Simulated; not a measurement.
Series: Si29H36 with surface Si-H replaced by Si-Cl. Gas-phase values, no solvent. Each species was relaxed from one start; no search for lower structures was made at this level.

Calculation: the program with PBE-D3(BJ)/def2-SVP.

| species | dipole moment (D) | HOMO–LUMO gap (eV) | HOMO (eV) |
|---|---|---|---|
| 0 of 12 monohydride sites (Si29H36 nanodot) | ? | 3.78 | ? |
| 4 of 12 monohydride sites (Si29H32(Cl)4 nanodot, groups spread as far apart as possible) | ? | 3.56 | -6.30 |
| 6 of 12 monohydride sites (Si29H30(Cl)6 nanodot, groups spread as far apart as possible) | 1.56 | 3.34 | -6.32 |
| 9 of 12 monohydride sites (Si29H27(Cl)9 nanodot, groups spread as far apart as possible) | 2.29 | 3.00 | -6.27 |

Complete the blanks.


- 0 of 12 monohydride sites (Si29H36 nanodot), dipole moment (D): 0.00
- 0 of 12 monohydride sites (Si29H36 nanodot), HOMO (eV): -6.21
- 4 of 12 monohydride sites (Si29H32(Cl)4 nanodot, groups spread as far apart as possible), dipole moment (D): 0.00
